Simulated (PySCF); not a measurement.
Be(Me)(NH2) (CH₅BeN), SMILES [CH3][Be][NH2]. Heavy atoms are numbered as in [Be:1]([CH3:2])[NH2:6]. Hydrogens are named by the atom that carries them.

Coordinates come from a B3LYP-D3(BJ)/def2-TZVP optimisation. One conformer was computed; it need not be the lowest.

Computed with PBE/def2-TZVPD (PySCF).

Mulliken values depend strongly on the basis, most of all with diffuse functions as here. Atomic charges (e), one atom of each kind:

| atom | meta-Löwdin | Mulliken | IAO |
|---|---|---|---|
| Be1 | 1.25 | -0.07 | 1.43 |
| C2 (CH3) | -0.96 | -0.33 | … |
| H on C2 | 0.12 | 0.10 | … |
| N6 (NH2) | -1.10 | -0.25 | … |
| H on N6 | 0.22 | 0.18 | 0.27 |

### Question
Some entries are withheld; supply them. (The exact figures need the calculation; the answer reports its results.)

### Answer

- C2 (CH3), IAO: -1.10
- H on C2, IAO: 0.15
- N6 (NH2), IAO: -1.32
